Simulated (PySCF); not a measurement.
## Ionising AtBr

RHF; At cc-pVDZ-PP with ECP60, Br cc-pVDZ-PP with ECP10; scalar-relativistic core potentials (PySCF 2.14). Neutral (RHF): singlet (closed shell), Re = 2.588 Å, ωe = 250 cm⁻¹, De = 0.47 eV, HOMO -9.95 eV, LUMO -0.64 eV.

AtBr⁺ (UHF): doublet (π ↑), Re = 2.525 Å, ωe = 232 cm⁻¹. The energies at the minima are -676.84457 hartree for AtBr and -676.50720 for AtBr⁺.

Question: Work out the adiabatic ionisation energy, without and with harmonic zero-point energies (1 hartree = 27.2114 eV, 1 eV = 8065.5 cm⁻¹), and the change of the bond length.

Answer: At HF: 0.33737 hartree = 9.180 eV between the minima; the zero-point term (232.0 − 250.0)/2 cm⁻¹ = -0.001 eV makes it 9.179 eV. Re changes by -6.3 pm against the neutral. Minus the HOMO energy is 9.95 eV, +0.77 eV from the value between the minima; Hartree–Fock orbital energies leave out relaxation and correlation. The electron leaves a π orbital, and the shorter bond of the ion fits an antibonding orbital, or a change in how ionic the bond is.

Spin–orbit coupling is left out, which matters for elements this heavy, above all for dissociation energies. Where the molecule has an RHF reference, its open-shell atoms are computed with UHF. Hartree–Fock leaves out correlation, which carries a large part of most bond energies and some tenths to 1 eV of ionisation energies. States were picked by a PBE0 search and need not be the measured ground states.

Neutral and ion stand on different kinds of reference determinant, which adds to the error of the difference.
